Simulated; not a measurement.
Species: C5H9O (charge 0, doublet). It need not be the lowest isomer of its formula. 
Geometry from a B3LYP-D3(BJ)/def2-TZVP optimisation:
SMILES: C(C[CH2])CC=O
```xyz
15

C     -2.8728    -0.2497    -0.4625
C     -1.4850    -0.6109    -0.8441
C     -0.4187     0.0299     0.0453
C      0.9950    -0.3366    -0.3787
C      2.0859     0.2788     0.4537
O      1.9095     1.0177     1.3873
H     -3.7161    -0.8160    -0.8328
H     -3.0749     0.6498     0.1036
H     -1.3690    -1.7022    -0.8379
H     -1.2956    -0.3179    -1.8910
H     -0.5750    -0.2703     1.0835
H     -0.5300     1.1167     0.0280
H      1.1519    -1.4233    -0.3577
H      1.1889    -0.0494    -1.4209
H      3.1171     0.0017     0.1447
```
Charge 0, spin multiplicity 2.

Basis-set convergence of Hartree-Fock and MP2 correlation energies (hartree) with the program. Cores are frozen in the correlated levels unless marked. Open shells are spin-unrestricted. Spin-orbit coupling is left out. Non-relativistic.

| basis | functions | E(HF) | E(corr, MP2) |
|---|---|---|---|
| cc-pVDZ | 129 | -269.41133 | -0.85104 |
| cc-pVTZ | 306 | [?] | [?] |

Problem. Fill in the missing entries.

Solution. 
- cc-pVTZ, E(HF): -269.48672
- cc-pVTZ, E(corr, MP2): -1.04987
